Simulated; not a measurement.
Relaxation of C2H2BO (6 atoms, charge 1, multiplicity 1), to a largest force component of 0.02 eV/Å in at most 40 steps.

All numbers below come from RHF/def2-SVP.

```xyz
6
Properties=species:S:1:pos:R:3:forces:R:3
C 0.998 1.197 -1.108 -1.23 -1.17 0.96
C 0.249 0.471 -0.493 0.83 0.77 -0.59
B -0.489 -0.440 0.370 0.79 0.83 -0.78
O -1.011 -1.215 1.132 -0.91 -1.15 1.09
H 1.662 1.826 -1.643 0.33 0.38 -0.34
H -1.410 -1.838 1.742 0.18 0.34 -0.34
```

Task: Where does it end, and by what steps?

Result: The forces met the threshold. Limits of this set-up: the dipole of an ion depends on the origin. After 4 steps the energy has fallen by 0.048 eV; C2 moved furthest, 0.15 Å.

| step | energy less start (eV) | largest force component (eV/Å) | accepted |
| --- | --- | --- | --- |
| 0 | 0.0000 | 1.226 | yes |
| 1 | -0.0301 | 0.195 | yes |
| 2 | -0.0369 | 0.160 | yes |
| 3 | -0.0474 | 0.038 | yes |
| 4 | -0.0477 | 0.005 | yes |

```xyz
6
Properties=species:S:1:pos:R:3
C 1.001 1.196 -1.107
C 0.371 0.446 -0.415
B -0.390 -0.462 0.427
O -1.029 -1.225 1.133
H 1.565 1.867 -1.727
H -1.517 -1.822 1.689
```

Whether the end is a true minimum wasn't checked by a vibrational analysis.

Run time: 3.2 s on 1 thread of Arm Neoverse V2, with other jobs on the host, peak memory 0.12 GiB.
